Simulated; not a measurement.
Consider the redistribution: `C=NB(F)[SiH3]` + `CCO[SiH3]` → `CB(F)[SiH3]` + `C=NCO[SiH3]`.

Gas-phase electronic energies from the program, PBE0-D4/def2-TZVP geometries. CBS: MP2 limit from def2 TZ/QZ plus the TZ coupled-cluster correction, frozen cores. DFT in def2-TZVPP. B3LYP here is the variant with VWN-RPA as its local correlation; programs differ in this. Each species was taken in one conformer, which may not be the lowest.

| level | ΔE (kJ/mol) | difference from CCSD(T)/CBS |
| --- | --- | --- |
| PBE-D4 | 87.0 | 5.2 |
| r2SCAN-D4 | 86.3 | 4.5 |
| PBE0-D4 | 84.5 | 2.7 |
| ωB97X-V | 78.5 | -3.3 |
| ωB97M-V | 82.0 | 0.2 |
| B2PLYP | 87.2 | 5.4 |
| PBE | 87.7 | 5.9 |
| r2SCAN | 86.5 | 4.7 |
| B3LYP | 90.5 | 8.7 |
| HF/def2-TZVPP | 80.6 | -1.2 |
| MP2/def2-TZVPP | 83.8 | 2.0 |
| SCS-MP2/def2-TZVPP | 83.7 | 1.9 |
| CCSD/def2-TZVPP | 80.2 | -1.6 |
| MP2/def2-QZVPP | 84.8 | 3.0 |
| SCS-MP2/def2-QZVPP | 84.6 | 2.8 |
| HF/CBS(def2) | 81.1 | -0.7 |
| CCSD(T)/CBS | 81.8 | 0 |

Largest T1 diagnostic among the species: 0.015.

CCSD(T)/CBS has its own doubt, a few kJ/mol and more with outer-core shells, so smaller differences from it don't rank the levels.

Wall-clock times of runs on species here (10 to 12 atoms): PBE-D4/def2-TZVPP single point (4 runs), 2 to 3.3 s each; PBE0-D4/def2-TZVP vibrational analysis (2 runs), 2 to 2.4 min each. They ran on 2 to 4 threads of Arm Neoverse V1 or Arm Neoverse V2 (where recorded). Some hosts were shared with other jobs. The program was a development build.
